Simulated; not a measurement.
Born–Oppenheimer molecular dynamics of Ge$_{2}$H$_{6}$ (8 atoms, charge 0, multiplicity 1). It starts at the highest image of a converged band, a first-order saddle point between two minima.

The calculation used an electronic-structure code, RKS PBE-D4/def2-SVP.

```json
{
  "ensemble": "NVE (velocity Verlet)",
  "time step": "0.5 fs",
  "steps asked": "200",
  "starting velocities drawn for": "300 K",
  "seed": "7076"
}
```

First frame:

```xyz
8
Properties=species:S:1:pos:R:3
Ge 0.055 -0.146 -0.467
H 0.737 0.195 1.108
Ge 2.452 0.008 0.350
H 2.852 -1.486 0.346
H 3.132 0.821 -0.783
H 2.911 0.645 1.696
H -0.709 1.185 -0.107
H -0.677 -1.222 0.420
```

(1) What does the run give?

(2) What happens to the structure?

(3) How do temperature and energy run in time?

Answers

(1) All steps were run.

```yaml
steps_done: 200
time_covered: 100 fs
mean_temperature_over_the_second_half: 1157 K
spread_of_the_potential_energy_over_the_second_half: 21.1 meV per atom
mean_potential_energy_of_the_second_half_above_the_start: -83.1 meV per atom
```

The conserved energy stayed within 0.11 meV per atom of its start (net change -0.029 meV per atom), so the integration is sound. The kinetic energy rose, since the run started high on the potential surface and went downhill. A run of 0.1 ps of so small a system gives no equilibrium averages. The orbitals stay closed-shell, which can raise the energy where a bond breaks towards radicals; this wasn't checked here.

(2) Between its relaxed ends the band would form H2–Ge3. These pairs go: H2–Ge3 1.88 → 3.06 Å. In the last frame they stand as before the step (other bonds may differ from the relaxed reactants and products). It ends as one piece, Ge2H6. Pairs count as bonded within 1.25 times the sum of covalent radii (0.12 Å more for H–H). The details hang on the random start.

(3) 
```
time (fs)  T (K)  potential energy less start (eV)  conserved less start (meV/atom)
      0.0    300                             0.000                             0.00
      5.0    148                             0.118                             0.09
     10.0    163                             0.107                             0.05
     15.0    210                             0.070                             0.05
     20.0    347                            -0.036                             0.09
     25.0    708                            -0.316                             0.04
     30.0   1229                            -0.720                             0.04
     35.0   1799                            -1.163                             0.02
     40.0   1989                            -1.310                            -0.08
     45.0   1362                            -0.823                             0.08
     50.0   1128                            -0.642                             0.03
     55.0   1249                            -0.736                            -0.01
     60.0   1079                            -0.604                             0.06
     65.0   1089                            -0.612                             0.01
     70.0   1140                            -0.651                             0.05
     75.0   1318                            -0.790                             0.00
     80.0   1242                            -0.731                            -0.02
     85.0    828                            -0.409                             0.04
     90.0    857                            -0.432                             0.00
     95.0   1320                            -0.791                             0.01
    100.0   1758                            -1.131                            -0.03
```

The run took 4.1 min on 2 threads of Arm Neoverse V1, on a shared host, peak memory 0.14 GiB.
